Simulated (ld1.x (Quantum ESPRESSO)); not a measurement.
## Pa: one change to an RRKJ potential, before and after

ld1.x (Quantum ESPRESSO) 7.5 input, shortened:

```
&input
   title='Pa', zed=91., rel=1, dft='PBE', iswitch=3,
   config='[Rn] 5f2 6d1 7s2 7p0'
 /
 &inputp
   pseudotype=2, tm=.false., lloc=0,
   nlcc=.true., new_core_ps=.true.
 /
4
7P  2  1   0.00   0.00  4.00  4.00  0.0
6D  3  2   1.00   0.00  3.95  3.95  0.0
5F  4  3   2.00   0.00  1.95  1.95  0.0
7S  1  0   2.00   0.00  2.80  2.80  0.0
 &test
   configts(1)='5f2 6d1 7s2 7p0'
 /
```

Change: wave 5f (bound): rc 1.95 bohr becomes 5f (bound): rc 1.50 bohr.

Cutoffs: the cutoffs (Ry, on a coarse ladder) from which the occupation-weighted sum of valence levels, in a spherical-Bessel basis at the reference potential, stays within 10 and 1 mRy of its value at 400 Ry; they do not see the model core or the augmentation charge, which bear on the density cutoff. Errors are all-electron minus pseudo energies relative to the spin-unpolarised reference configuration.

How do hardness, ghosts and transferability respond?

The potential gets harder (50 Ry and 60 Ry → 80 Ry and 90 Ry); the errors of the 7 common tests hardly move; neither file shows a bound ghost. A smaller radius makes the pseudo-wave follow the all-electron one further in, where it bends more sharply, so more plane waves are needed.

```tsv
quantity	base	changed
cutoff, loose	50 Ry	80 Ry
cutoff, tight	60 Ry	90 Ry
loose cutoff by channel (10 mRy a level)	d 8 Ry, f 50 Ry, s 8 Ry	d 8 Ry, f 70 Ry, s 8 Ry
bound ghosts	none	none
error for 5f2 6d1 7s1 7p0, meV [ΔE 6.59 eV]	-8.9	-8.9
error for 5f2 6d1 7s0 7p0, meV [ΔE 18.41 eV]	-74	-74
error for 5f2 6d0 7s0 7p0, meV [ΔE 36.30 eV]	-315	-315
error for 5f2 6d0 7s2 7p1, meV [ΔE 1.60 eV]	-34	-35
error for 5f2 6d2 7s1 7p0, meV [ΔE 1.86 eV]	-12	-12
error for 5f2 6d1 7s0 7p1, meV [ΔE 10.46 eV]	-38	-38
error for 5f2 6d1 7s0 7p2, meV [ΔE 6.35 eV]	-46	-46
s: phases at 4.35 bohr within 0.05 rad from the reference energy up to (Ry; the scan ends near 5)	0.4	0.4
p: phases at 4.35 bohr within 0.05 rad from the reference energy up to (Ry; the scan ends near 5)	1.0	1.0
d: phases at 4.35 bohr within 0.05 rad from the reference energy up to (Ry; the scan ends near 5)	0.8	0.8
f: phases at 4.35 bohr within 0.05 rad from the reference energy up to (Ry; the scan ends near 5)	0.3	0.3
```

Time and hardware: two timed runs behind this took 3.5 s of wall time each, on one thread (processor not recorded).
